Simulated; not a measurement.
Reactions of ClH5Si2 (`[SiH3][SiH2]Cl`).

Isolated molecules relaxed with PBE0-D4/def2-TZVP; ΔE leaves out vibrations. CBS: MP2 limit from def2 TZ/QZ plus the TZ coupled-cluster correction, frozen cores. This one scheme is used for every species. DFT in def2-TZVPP. B3LYP here is the variant with VWN-RPA as its local correlation; programs differ in this. Open shells (•) are unrestricted, without spin–orbit coupling. One conformer a species, not always the lowest.

| reaction | ωB97X-V (eV) | r2SCAN-D4 (eV) | B3LYP-D4 (eV) | CCSD(T)/CBS(def2) (eV) |
| --- | --- | --- | --- | --- |
| `[SiH3][SiH2]Cl` + `CCN` → `CCN[SiH2]Cl` + SiH₄ | -0.73 | -0.69 | -0.75 | -0.74 |
| `[SiH3][SiH2]Cl` + `F[C](F)F`• → `[SiH2][SiH2]Cl`• + `FC(F)F` | -0.76 | -0.78 | -0.79 | -0.88 |
| `[SiH3][SiH2]Cl` + `O=C(O)O` → `O=C(O)O[SiH2][SiH3]` + HCl | 0.13 | 0.16 | 0.12 | 0.11 |
| `[SiH3][SiH2]Cl` + `BN` → `BN[SiH2]Cl` + SiH₄ | -0.52 | -0.48 | -0.52 | -0.56 |
| `[SiH3][SiH2]Cl` + `C[SiH](O)F` → `O[SiH](F)[SiH2]Cl` + `C[SiH3]` | 0.24 | 0.25 | 0.22 | 0.25 |
| `[SiH3][SiH2]Cl` + `BN[SiH2]Cl` → `BN([SiH2][SiH3])[SiH2]Cl` + HCl | 0.57 | 0.60 | 0.54 | 0.53 |
| `[SiH3][SiH2]Cl` + `BCCBO` → `BCC[SiH2]Cl` + `OB[SiH3]` | 0.21 | 0.24 | 0.22 | 0.21 |
| `[SiH3][SiH2]Cl` + `N[SiH2][SiH](N)Cl` → `N[SiH2][SiH2][SiH3]` + `N[SiH](Cl)Cl` | -0.18 | -0.22 | -0.15 | -0.19 |
| `[SiH3][SiH2]Cl` + `CC#COC` → `CO[SiH2][SiH2]Cl` + `C#CC` | -1.67 | -1.65 | -1.68 | -1.81 |
| `[SiH3][SiH2]Cl` + `C=NCO` → `C=NCO[SiH3]` + `[SiH3]Cl` | -0.91 | -0.89 | -0.93 | -0.93 |

Largest T1 diagnostic: 0.015, for `O=C(O)O[SiH2][SiH3]`.

Wall-clock times of runs on species here (2 to 15 atoms): PBE0-D4/def2-TZVPP single point (28 runs), 0.2 to 6.5 s each on 2 to 4 threads, plus one NVIDIA H100 GPU for 2 of the runs; PBE0-D4/def2-TZVP vibrational analysis (22 runs), 1.5 s to 8.7 min each on 2 to 4 threads. They ran on various AMD EPYC, Arm Neoverse and Intel Xeon processors (where recorded). Some hosts and some GPUs were shared, so the times are rough. The program was a development build.
